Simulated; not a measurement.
The numbers below are computed, except where a source is named.
Species: Ne. Configuration: [Ne].

Code: a radial shooting solver on a logarithmic mesh with Libxc functionals. Model: scalar-relativistic Kohn-Sham, LDA (Slater exchange, Perdew-Zunger correlation), spin-polarised, spherical densities, finite nucleus; Fermi nuclear charge, rms radius 3.0055 fm.

Energy parts (eV):
total: -3493.185
kinetic: 3487.053
electron-nucleus: -8451.351
Hartree: 1789.964
exchange-correlation: -318.852

Orbitals (lengths in bohr, moments of r in powers of bohr):
orbital  occ.  eigenvalue (eV)     <r>    <r^2>     <r^4>
1s          2        -825.8139  0.1587  0.03397  0.003010
2s          2         -36.1119  0.9025   0.9962     2.031
2p          6         -13.5319  0.9816    1.298     4.739

The highest occupied level is 2p at -13.532 eV. For comparison, the ionisation energy in NIST's Atomic Spectra Database is 21.565 eV (measured). In exact Kohn-Sham theory the highest level is minus the ionisation energy, but local and semilocal functionals leave it too shallow, through self-interaction and a potential that decays too fast; potentials with the right tail come closer.

Cost: the run behind this took 0.08 s (wall time) on one thread (processor not recorded).
